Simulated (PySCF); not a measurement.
CH8BN, neutral, multiplicity 1. Atoms are numbered in the order given.

```xyz
11

B     -0.7120    -0.0796     0.0000
H     -1.3848     0.0503     1.0192
H     -1.3848     0.0503    -1.0192
C      0.2655    -1.3629     0.0000
H     -0.3343    -2.2893     0.0000
H      0.9207    -1.4219     0.8913
H      0.9207    -1.4219    -0.8913
N      0.2581     1.2716     0.0000
H      0.8625     1.2905     0.8257
H     -0.3026     2.1261     0.0000
H      0.8625     1.2905    -0.8257
```
Charge 0, spin multiplicity 1.

Geometry: B3LYP-D3(BJ)/def2-SVP.

These are ωB97X/def2-TZVPD in PySCF values and carry that method's errors.

ESP charges are fitted to the potential on shells at 1.4 to 2.0 van der Waals radii. Atomic charges (e):

```tsv
atom	IAO	ESP fit
B1	-0.17	0.68
H2	-0.05	-0.30
H3	-0.05	-0.30
C4	-0.55	-0.69
H5	0.14	0.13
H6	0.11	0.11
H7	0.11	0.11
N8	-0.43	-0.76
H9	0.29	0.34
H10	0.30	0.33
H11	0.29	0.34
```
